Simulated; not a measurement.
Values are calculated unless marked as measured or tabulated.
Ds, configuration [Rn] 5f14 6d9 7s0.75 7p0.25 (fractional occupations, a model configuration). Code: a radial shooting solver on a logarithmic mesh with Libxc functionals. Model: Dirac Kohn-Sham, RPBE, spin-unpolarised, spherical densities, finite nucleus; open shells are shared between the two j in proportion to 2j + 1; Fermi nuclear charge, rms radius 6.05 fm (estimated from 0.836 A^(1/3) + 0.57 fm).

Unscreened Slater integrals over Kohn-Sham orbitals (eV). Large and small components are both included.

\begin{tabular}{lr}
integral & value \\ \hline
F0(7p3/2,7p3/2) & 4.2643 \\
F2(7p3/2,7p3/2) & 2.1234 \\
F0(7p3/2,7p1/2) & 5.0742 \\
G2(7p3/2,7p1/2) & 2.0430 \\
F0(7p3/2,6d5/2) & 5.5879 \\
F2(7p3/2,6d5/2) & 1.4434 \\
G1(7p3/2,6d5/2) & 0.76381 \\
G3(7p3/2,6d5/2) & 0.53652 \\
F0(7p3/2,6d3/2) & 5.6302 \\
F2(7p3/2,6d3/2) & 1.2960 \\
G1(7p3/2,6d3/2) & 0.53173 \\
G3(7p3/2,6d3/2) & 0.40049 \\
F0(7p1/2,7p1/2) & 6.7043 \\
F0(7p1/2,6d5/2) & 8.2048 \\
G3(7p1/2,6d5/2) & 1.8323 \\
F0(7p1/2,6d3/2) & 8.3497 \\
G1(7p1/2,6d3/2) & 2.2704 \\
F0(6d5/2,6d5/2) & 12.322 \\
F2(6d5/2,6d5/2) & 6.3467 \\
F4(6d5/2,6d5/2) & 4.1754 \\
F0(6d5/2,6d3/2) & 12.884 \\
F2(6d5/2,6d3/2) & 6.6415 \\
G2(6d5/2,6d3/2) & 6.6022 \\
G4(6d5/2,6d3/2) & 4.3606 \\
F0(6d3/2,6d3/2) & 13.529 \\
F2(6d3/2,6d3/2) & 7.0481 \\
\end{tabular}

Run time: the run behind this needed 0.23 s (wall time) on one thread (processor not recorded).
